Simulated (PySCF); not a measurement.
Geometry:
```csv
atom,x (Å),y (Å),z (Å)
Zn1,1.671,0.181,1.029
C2,2.145,0.724,2.855
C3,0.921,1.013,3.721
Br4,0.942,-2.051,0.231
Zn5,0.052,-0.806,-1.713
C6,-1.218,-1.185,-3.167
C7,-2.488,-0.339,-3.126
Br8,1.243,1.312,-1.120
H9,2.744,-0.091,3.294
H10,2.806,1.604,2.801
H11,0.259,0.135,3.807
H12,1.201,1.301,4.750
H13,0.310,1.835,3.316
H14,-1.463,-2.259,-3.128
H15,-0.683,-1.026,-4.119
H16,-2.268,0.740,-3.171
H17,-3.072,-0.509,-2.208
H18,-3.158,-0.563,-3.974
```

Geometry: PBE0-D3(BJ)/def2-SVP; GIAO absolute shieldings from PySCF 2.14, gas phase, non-relativistic, averaged over equivalent atoms.

At PBE/pcSseg-1 (pcSseg-2 on Zn) (346 basis functions):
```json
{"atoms": "Zn1/Zn5", "σ (ppm)": "1515.6"}
{"atoms": "C2/C6", "σ (ppm)": "166.0"}
{"atoms": "C3/C7", "σ (ppm)": "166.5"}
{"atoms": "Br4/Br8", "σ (ppm)": "2423.8"}
{"atoms": "H11/H12/H13/H16/H17/H18", "σ (ppm)": "29.80"}
{"atoms": "H9/H10/H14/H15", "σ (ppm)": "30.10"}
```

Task: What do these become at PBE0/pcSseg-1 (pcSseg-2 on Zn)?

Result: 
```json
{"atoms": "Zn1/Zn5", "σ at PBE0/pcSseg-1 (pcSseg-2 on Zn)": "1595.3", "change": "+79.7"}
{"atoms": "C2/C6", "σ at PBE0/pcSseg-1 (pcSseg-2 on Zn)": "176.5", "change": "+10.5"}
{"atoms": "C3/C7", "σ at PBE0/pcSseg-1 (pcSseg-2 on Zn)": "171.8", "change": "+5.3"}
{"atoms": "Br4/Br8", "σ at PBE0/pcSseg-1 (pcSseg-2 on Zn)": "2564.8", "change": "+141.0"}
{"atoms": "H11/H12/H13/H16/H17/H18", "σ at PBE0/pcSseg-1 (pcSseg-2 on Zn)": "29.93", "change": "+0.13"}
{"atoms": "H9/H10/H14/H15", "σ at PBE0/pcSseg-1 (pcSseg-2 on Zn)": "30.48", "change": "+0.38"}
```

The largest change is at Br4/Br8 (bromine bonded to 2 Zn). Cost: 346 basis functions.

Relativistic effects, spin–orbit coupling among them, are left out; they matter for Br and for the light atoms bonded to it. The averaged Zn atoms aren't alike in the static structure (σ from 1508 to 1523 ppm); the average presumes fast exchange among these sites.

Wall time of the runs with 18 atoms in the input: PBE/pcSseg-1 Zn:pcSseg-2 NMR shielding, 82 s; PBE0/pcSseg-1 Zn:pcSseg-2 NMR shielding, 96 s. They ran on 2 threads of AMD EPYC 7R43. Each time covers all that its run computed. The hosts were shared, so the times are rough.
